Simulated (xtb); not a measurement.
xtb input for Ga2(mu-NH2)2(Cl)4 (Cl4Ga2H4N2), SMILES [NH2][Ga]([Cl])[Cl].[NH2][Ga]([Cl])[Cl] (of the two monomers; the molecule is their bridged dimer), neutral, multiplicity 1, GFN2-xTB. 

```
$ xtb mol.xyz --gfn 2 --sp --chrg 0 --uhf 0 --json
$ cat mol.xyz
12

Ga     1.43953749     0.00000000     0.00257624
Ga    -1.43953749    -0.00000000     0.00257624
N      0.00000000    -1.44956502     0.02582311
H     -0.00000000    -2.07648878    -0.78104151
H      0.00000000    -2.04244002     0.85817971
Cl     2.39918516     0.00000000     1.84261914
Cl     2.34754466    -0.00000000    -1.86248758
N      0.00000000     1.44956503     0.02582312
H     -0.00000001     2.07648878    -0.78104150
H      0.00000000     2.04244001     0.85817971
Cl    -2.39918515    -0.00000000     1.84261914
Cl    -2.34754466     0.00000000    -1.86248757
```

Log of the run:

```
[banner left out]
          |                Calculation Setup                |
           -------------------------------------------------



           -------------------------------------------------
          |                 G F N 2 - x T B                 |
           -------------------------------------------------

        Reference                      10.1021/acs.jctc.8b01176
      * Hamiltonian:
        H0-scaling (s, p, d)           1.850000    2.230000    2.230000
        zeta-weighting                 0.500000
      * Dispersion:
        s8                             2.700000
        a1                             0.520000
        a2                             5.000000
        s9                             5.000000
      * Repulsion:
        kExp                           1.500000    1.000000
        rExp                           1.000000
      * Coulomb:
        alpha                          2.000000
        third order                    shell-resolved
        anisotropic                    true
        a3                             3.000000
        a5                             4.000000
        cn-shift                       1.200000
        cn-exp                         4.000000
        max-rad                        5.000000


          ...................................................
          :                      SETUP                      :
          :.................................................:
          :  # basis functions                  72          :
          :  # atomic orbitals                  66          :
          :  # shells                           26          :
          :  # electrons                        48          :
          :  max. iterations                   250          :
          :  Hamiltonian                  GFN2-xTB          :
          :  restarted?                      false          :
          :  GBSA solvation                  false          :
          :  PC potential                    false          :
          :  electronic temp.          300.0000000     K    :
          :  accuracy                    1.0000000          :
          :  -> integral cutoff          0.2500000E+02      :
          :  -> integral neglect         0.1000000E-07      :
          :  -> SCF convergence          0.1000000E-05 Eh   :
          :  -> wf. convergence          0.1000000E-03 e    :
          :  Broyden damping             0.4000000          :
          :  net charge                          0          :
          :  unpaired electrons                  0          :
          ...................................................

 iter      E             dE          RMSdq      gap      omega  full diag
   1    -28.8313759 -0.288314E+02  0.133E+01    5.39       0.0  T
   2    -28.9141341 -0.827582E-01  0.131E+01    5.40       1.0  T
   3    -28.9173598 -0.322565E-02  0.982E+00    5.42       1.0  T
   4    -28.9187797 -0.141988E-02  0.717E-01    5.30       1.0  T
   5    -28.9196325 -0.852841E-03  0.610E-01    5.38       1.0  T
   6    -28.9190850  0.547507E-03  0.410E-01    5.32       1.0  T
   7    -28.9196784 -0.593416E-03  0.967E-02    5.39       1.0  T
   8    -28.9196924 -0.139525E-04  0.386E-02    5.39       1.0  T
   9    -28.9196958 -0.339816E-05  0.223E-02    5.40       1.3  T
  10    -28.9196964 -0.651712E-06  0.826E-03    5.40       3.5  T
  11    -28.9196965 -0.722918E-07  0.377E-03    5.40       7.7  T
  12    -28.9196965 -0.633519E-07  0.103E-03    5.40      28.0  T
  13    -28.9196965 -0.490818E-08  0.358E-04    5.40      80.7  T
  14    -28.9196965 -0.643730E-09  0.146E-04    5.40     197.9  T

   *** convergence criteria satisfied after 14 iterations ***

         #    Occupation            Energy/Eh            Energy/eV
      -------------------------------------------------------------
         1        2.0000           -1.0801172             -29.3915
       ...           ...                  ...                  ...
        18        2.0000           -0.4583972             -12.4736
        19        2.0000           -0.4562198             -12.4144
        20        2.0000           -0.4543597             -12.3638
        21        2.0000           -0.4505533             -12.2602
        22        2.0000           -0.4479305             -12.1888
        23        2.0000           -0.4449647             -12.1081
        24        2.0000           -0.4448752             -12.1057 (HOMO)
        25                         -0.2465424              -6.7088 (LUMO)
        26                         -0.2123314              -5.7778
        27                         -0.0910452              -2.4775
        28                         -0.0690751              -1.8796
        29                         -0.0661048              -1.7988
       ...                                ...                  ...
        66                          2.2861629              62.2097
      -------------------------------------------------------------
                  HL-Gap            0.1983328 Eh            5.3969 eV
             Fermi-level           -0.3457088 Eh           -9.4072 eV

 SCC (total)                   0 d,  0 h,  0 min,  0.031 sec
 SCC setup                      ...        0 min,  0.000 sec (  0.372%)
 Dispersion                     ...        0 min,  0.000 sec (  0.152%)
 classical contributions        ...        0 min,  0.000 sec (  0.079%)
 integral evaluation            ...        0 min,  0.005 sec ( 15.738%)
 iterations                     ...        0 min,  0.016 sec ( 52.291%)
 molecular gradient             ...        0 min,  0.010 sec ( 30.792%)
 printout                       ...        0 min,  0.000 sec (  0.528%)

         :::::::::::::::::::::::::::::::::::::::::::::::::::::
         ::                     SUMMARY                     ::
         :::::::::::::::::::::::::::::::::::::::::::::::::::::
         :: total energy             -28.828080082931 Eh    ::
         :: gradient norm              0.000076924299 Eh/a0 ::
         :: HOMO-LUMO gap              5.396909383702 eV    ::
         ::.................................................::
         :: SCC energy               -28.919625020172 Eh    ::
         :: -> isotropic ES            0.052727454955 Eh    ::
         :: -> anisotropic ES          0.000941575029 Eh    ::
         :: -> anisotropic XC          0.004254201844 Eh    ::
         :: -> dispersion             -0.015521069527 Eh    ::
         :: repulsion energy           0.091544937241 Eh    ::
         :: add. restraining           0.000000000000 Eh    ::
         :: total charge               0.000000000000 e     ::
         :::::::::::::::::::::::::::::::::::::::::::::::::::::

           -------------------------------------------------
          |                Property Printout                |
           -------------------------------------------------

    * Orbital Energies and Occupations

         #    Occupation            Energy/Eh            Energy/eV
      -------------------------------------------------------------
         1        2.0000           -1.0801172             -29.3915
       ...           ...                  ...                  ...
        12        2.0000           -0.4931005             -13.4179
        13        2.0000           -0.4818021             -13.1105
        14        2.0000           -0.4688574             -12.7583
        15        2.0000           -0.4675510             -12.7227
        16        2.0000           -0.4624499             -12.5839
        17        2.0000           -0.4604271             -12.5289
        18        2.0000           -0.4583972             -12.4736
        19        2.0000           -0.4562198             -12.4144
        20        2.0000           -0.4543597             -12.3638
        21        2.0000           -0.4505533             -12.2602
        22        2.0000           -0.4479305             -12.1888
        23        2.0000           -0.4449647             -12.1081
        24        2.0000           -0.4448752             -12.1057 (HOMO)
        25                         -0.2465424              -6.7088 (LUMO)
        26                         -0.2123314              -5.7778
        27                         -0.0910452              -2.4775
        28                         -0.0690751              -1.8796
        29                         -0.0661048              -1.7988
        30                         -0.0233403              -0.6351
        31                         -0.0060948              -0.1658
        32                         -0.0028332              -0.0771
        33                          0.0035244               0.0959
        34                          0.0048630               0.1323
        35                          0.0056381               0.1534
       ...                                ...                  ...
        66                          2.2861629              62.2097
      -------------------------------------------------------------
                  HL-Gap            0.1983328 Eh            5.3969 eV
             Fermi-level           -0.3457088 Eh           -9.4072 eV

     #   Z          covCN         q      C6AA      α(0)
     1  31 Ga       3.776    -0.010   219.050    33.191
     2  31 Ga       3.776    -0.010   219.050    33.191
     3   7 N        3.272    -0.274    27.063     7.727
     4   1 H        0.860     0.204     1.088     1.634
     5   1 H        0.860     0.204     1.084     1.631
     6  17 Cl       0.793    -0.063   101.005    15.374
     7  17 Cl       0.793    -0.061   100.933    15.369
     8   7 N        3.272    -0.274    27.063     7.727
     9   1 H        0.860     0.204     1.088     1.634
    10   1 H        0.860     0.204     1.084     1.631
    11  17 Cl       0.793    -0.063   101.005    15.374
    12  17 Cl       0.793    -0.061   100.933    15.369

 Mol. C6AA /au·bohr⁶  :       6937.317379
 Mol. C8AA /au·bohr⁸  :     394490.424925
 Mol. α(0) /au        :        149.849398


Wiberg/Mayer (AO) data.
largest (>0.10) Wiberg bond orders for each atom

 ---------------------------------------------------------------------------
     #   Z sym  total        # sym  WBO       # sym  WBO       # sym  WBO
 ---------------------------------------------------------------------------
     1  31 Ga   3.979 --     7 Cl   1.293     6 Cl   1.290     3 N    0.626
                             8 N    0.626
     2  31 Ga   3.979 --    12 Cl   1.293    11 Cl   1.290     3 N    0.626
                             8 N    0.626
     3   7 N    3.468 --     4 H    0.906     5 H    0.905     2 Ga   0.626
                             1 Ga   0.626     8 N    0.108
     4   1 H    0.959 --     3 N    0.906
     5   1 H    0.958 --     3 N    0.905
     6  17 Cl   1.558 --     1 Ga   1.290     7 Cl   0.108
     7  17 Cl   1.561 --     1 Ga   1.293     6 Cl   0.108
     8   7 N    3.468 --     9 H    0.906    10 H    0.905     2 Ga   0.626
                             1 Ga   0.626     3 N    0.108
     9   1 H    0.959 --     8 N    0.906
    10   1 H    0.958 --     8 N    0.905
    11  17 Cl   1.558 --     2 Ga   1.290    12 Cl   0.108
    12  17 Cl   1.561 --     2 Ga   1.293    11 Cl   0.108
 ---------------------------------------------------------------------------

Topologies differ in total number of bonds
Writing topology from bond orders to xtbtopo.mol

molecular dipole:
                 x           y           z       tot (Debye)
 q only:       -0.000      -0.000       0.023
   full:       -0.000      -0.000       0.023       0.058
molecular quadrupole (traceless):
                xx          xy          yy          xz          yz          zz
 q only:       -8.734      -0.000      11.372       0.000       0.000      -2.638
Note: The following floating-point exceptions are signalling: IEEE_UNDERFLOW_FLAG IEEE_DENORMAL
normal termination of xtb
  q+dip:      -15.326      -0.000      17.205       0.000      -0.000      -1.880
   full:      -10.907      -0.000      18.650       0.000      -0.000      -7.743


           -------------------------------------------------
          | TOTAL ENERGY              -28.828080082931 Eh   |
          | GRADIENT NORM               0.000076924299 Eh/α |
          | HOMO-LUMO GAP               5.396909383702 eV   |
           -------------------------------------------------

------------------------------------------------------------------------
------------------------------------------------------------------------
 total:
 SCF:
```

Self-consistency was reached.
